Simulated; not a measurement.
Results of a calculation; reference values are marked as such.
Valence configurations of neutral americium (all share [Rn]). Code: a radial shooting solver on a logarithmic mesh with Libxc functionals. Model: scalar-relativistic Kohn-Sham, BLYP, spin-polarised, spherical densities, finite nucleus; open shells are filled with parallel spins first (spin-orbit coupling, left out, can overturn this in heavy ions); Fermi nuclear charge, rms radius 5.9048 fm. Energies are relative to 5f7 7s2; eigenvalues in eV for spin up.

valence          E (eV)  moment (Bohr magnetons)   e(5f)   e(6d)   e(7p)   e(7s)
5f7 7s2           0.000                        7  -3.379       -       -  -3.897
5f7 7s1.5 7p0.5   1.291                        8  -4.167       -  -1.318  -4.520
5f6.5 6d0.5 7s2   1.369                        7  -5.121  -1.815       -  -4.232
5f6.5 7s2 7p0.5   1.877                        7  -6.392       -  -1.434  -4.905
5f7 6d1 7s1       1.987                        9  -2.747  -1.157       -  -3.905
5f6 6d1 7s2       3.361                        7  -6.869  -2.304       -  -4.513
5f6 7s2 7p1       5.032                        7  -9.506       -  -1.929  -5.848

NIST lists [Rn] 5f7 7s2 as the ground configuration; this level of theory agrees among the configurations tried. The energies are those of spherical high-spin densities, not of single terms. No valid solution was reached for [Rn] 5f8 7s1; [Rn] 5f7.5 7s1.5; [Rn] 5f9.

Timing: 10 timed runs behind this (3 unconverged or failed) lasted 0.38 to 4 s of wall time each (median 0.41 s), on one thread (processor not recorded).
